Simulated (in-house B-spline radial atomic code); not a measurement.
Radial electron density of Bh VI (Bh5+), [Rn] 5f14 6d2. Method: scalar-relativistic (X2C) AM05, spin-polarised, spherical fractional occupations, Fermi nucleus of rms radius 5.97332 fm. Calculated with a radial B-spline atomic code at the basis-set limit.

One-electron X2C: radii and densities carry no picture-change correction, so inner-shell <1/r> comes out high (for 1s by about 2 % at Z = 33, 5 % at 54, 10 % at 75, 30 % at 118) and <r> low.

Columns: r (bohr), 4πr²n(r) (electrons per bohr), bar.

```
0.000187    17.85 ####
0.000233     22.8 #####
0.000291     28.8 ######
0.000363    35.97 #######
0.000453    44.52 #########
0.000565    54.61 ###########
0.000705    66.41 #############
0.000879    79.95 ################
  0.0011    95.48 ###################
 0.00137    112.2 ######################
 0.00171    129.9 ##########################
 0.00213    147.5 #############################
 0.00266    163.9 #################################
 0.00331    176.8 ###################################
 0.00414    184.6 #####################################
 0.00516    185.2 #####################################
 0.00644    177.9 ####################################
 0.00803    164.4 #################################
    0.01    149.3 ##############################
  0.0125      140 ############################
  0.0156      145 #############################
  0.0195    167.3 #################################
  0.0243    198.4 ########################################
  0.0303      220 ############################################
  0.0378    215.2 ###########################################
  0.0471    188.7 ######################################
  0.0588      172 ##################################
  0.0733    189.8 ######################################
  0.0915    216.8 ###########################################
   0.114    202.6 #########################################
   0.142    157.8 ################################
   0.178    147.1 #############################
   0.222    166.6 #################################
   0.276    145.2 #############################
   0.345    89.15 ##################
    0.43    64.48 #############
   0.537    65.61 #############
    0.67    55.59 ###########
   0.836    37.67 ########
    1.04    24.37 #####
     1.3    14.51 ###
    1.62    7.025 #
    2.02    2.563 #
    2.53   0.6776 
    3.15   0.1315 
    3.93  0.01532 
     4.9 0.0008836 
    6.12 1.926e-05
```

On this grid the curve has 5 maxima, near 0.00516, 0.0303, 0.0915, 0.222, 0.537 bohr.

The 6d up radial function P(r) = rR(r), positive near the nucleus:

| r (bohr) | P |
| --- | --- |
| 0.00414 | 0.001007 |
| 0.00644 | 0.002997 |
| 0.01 | 0.008664 |
| 0.0156 | 0.02404 |
| 0.0243 | 0.06042 |
| 0.0378 | 0.1286 |
| 0.0588 | 0.2044 |
| 0.0915 | 0.1715 |
| 0.142 | -0.0849 |
| 0.222 | -0.2863 |
| 0.345 | 0.07604 |
| 0.537 | 0.4268 |
| 0.836 | -0.1259 |
| 1.3 | -0.8125 |
| 2.02 | -0.7335 |
| 3.15 | -0.238 |
| 4.9 | -0.02093 |

Timing: the calculation behind this took 0.36 s (wall time) on one thread (processor not recorded).
